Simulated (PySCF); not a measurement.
# Simulated absorption spectrum

C5H10O3.
Z-matrix (Å and degrees, GFN2-xTB geometry), rows numbered from 1:
```
C 
O   1  1.4142
C   2  1.3904  1  113.68
O   3  1.3979  2  113.72  1   -66.80
C   4  1.4134  3  113.27  2   -65.71
C   5  1.5216  4  112.87  3   171.65
C   6  1.5016  5  117.01  4     3.89
O   6  1.2050  5  119.79  4  -176.60
H   1  1.0938  2  111.20  3    58.03
H   1  1.0956  2  110.61  3   -63.32
H   1  1.0871  2  106.25  3   177.47
H   3  1.1001  2  105.47  1   171.22
H   3  1.1008  2  111.49  1    51.68
H   5  1.1018  4  110.16  3   -67.82
H   5  1.0989  4  110.53  3    50.33
H   7  1.0881  6  108.71  5   122.45
H   7  1.0834  6  111.26  5     0.83
H   7  1.0884  6  108.94  5  -121.00
```

Method: PySCF, TDDFT PBE0/def2-SVPD, vertical, gas phase, core orbitals frozen in the response.

Broadening: Gaussians 0.3 eV wide at half height, area fixed by f = 4.319×10⁻⁹ ∫ε dν̃. The width is an assumption, not a result. The curve ends short of the highest state used, and states not computed would add to its high-energy end.

E (eV), ε (L mol⁻¹ cm⁻¹) and a bar:
```
     3.94          0 
     4.01          0 
     4.08          0 
     4.16          1 
     4.23          1 
     4.30          2 
     4.37          3 
     4.44          3 
     4.52          2 
     4.59          1 
     4.66          0 
     4.73          0 
     4.80          0 
     4.88          0 
     4.95          0 
     5.02          0 
     5.09          0 
     5.16          0 
     5.24          0 
     5.31          0 
     5.38          0 
     5.45          0 
     5.52          0 
     5.59          0 
     5.67          0 
     5.74          0 
     5.81          0 
     5.88          0 
     5.95          0 
     6.03          2 
     6.10         12 
     6.17         52 #
     6.24        168 ##
     6.31        402 ####
     6.39        763 ########
     6.46       1001 ##########
     6.53       1079 ###########
     6.60       1135 ###########
     6.67       1410 ##############
     6.75       2078 #####################
     6.82       2715 ###########################
     6.89       2966 ##############################
     6.96       2570 ##########################
     7.03       1717 #################
```

(1) Locate the maxima and give the states behind the curve.

(2) Coming from long wavelengths, where does ε first pass 100 L mol⁻¹ cm⁻¹?

(3) On this curve, what absorbance would a 10⁻⁵ mol/L sample give at 193 nm over a 1 cm path?

Results:

(1) 180 nm (6.88 eV), ε about 3000, made up of S3 (17%) and S4 (83%) (ε in L mol⁻¹ cm⁻¹; maxima over ε = 5, shares over 10%). The states used: S1 4.39 eV (f 0.0000); S2 6.48 eV (f 0.011); S3 6.75 eV (f 0.0095); S4 6.91 eV (f 0.028); S5 7.40 eV (f 0.0037); S6 7.63 eV (f 0.014).

(2) At about 200 nm (6.21 eV), 1.82 eV above S1.

(3) 193 nm is 6.424 eV, where ε is about 900 L mol⁻¹ cm⁻¹, so A = ε c l ≈ 0.009 (Beer–Lambert, with the gas-phase spectrum and the assumed width).

The run took 77 s on an Arm Neoverse N1 with one thread, shared host with 64 logical CPUs at a one-minute load of 55, and the process peaked at 1.0 GiB of memory.

One conformer stands for the species.
